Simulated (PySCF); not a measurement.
## La(III) with different ligands

Computed with PySCF 2.14.0, PBE0, def2-SVP on the ligands, density fitting, scalar-relativistic core potentials, no spin-orbit coupling, vacuum. The metal has lcecp-1-SVP with ECP46. Each complex is relaxed within the symmetry of a template of the same shape. Distances are means of the shortest metal–ligand contacts, charges and spins Mulliken's; removal energies are rigid, with the ligand's formal charge and no counterpoise, so too large; for an anion taken off a cation in vacuum most of it is the attraction of opposite charges, and multiply charged cations can part far more cheaply with an electron moved from ligand to metal. lcecp potentials hold a fixed number of 4f electrons in the core, out of states, spins and gaps. Ligands: Cp cyclopentadienyl, mal malondialdehyde enolate.

Problem. Order these by the energy to remove one first-named ligand, lowest first.
A. [La(mal)]2+
B. [La(P5)]2+
C. [La(Cp)]2+

Solution. B (20.31), C (23.49), A (24.60).

Problem. What else do they give?

Solution. 
```
    complex  point group  M–first ligand (Å)  charge on M (e)  removal of one first-named ligand (eV)  strongest infrared band, degenerate modes summed (cm⁻¹)  unstable modes (below −25 cm⁻¹)
 [La(P5)]2+          C5v               3.079             1.45                                   20.31                                                      201                                0
[La(mal)]2+          C2v               2.173             1.94                                   24.60                                                     1576                                0
 [La(Cp)]2+          C5v               2.658             1.59                                   23.49                                                     3228                                0
```

One start shape was tried for each, so a minimum needn't be the lowest isomer.

Cost: 12 timed runs behind this (inputs of 6 to 11 atoms) needed 0.1 s to 2.5 min of wall time each (median 35 s), on 2 threads of Arm Neoverse V1 or Intel Xeon 6975P-C (Granite Rapids). The hosts were shared with other jobs.
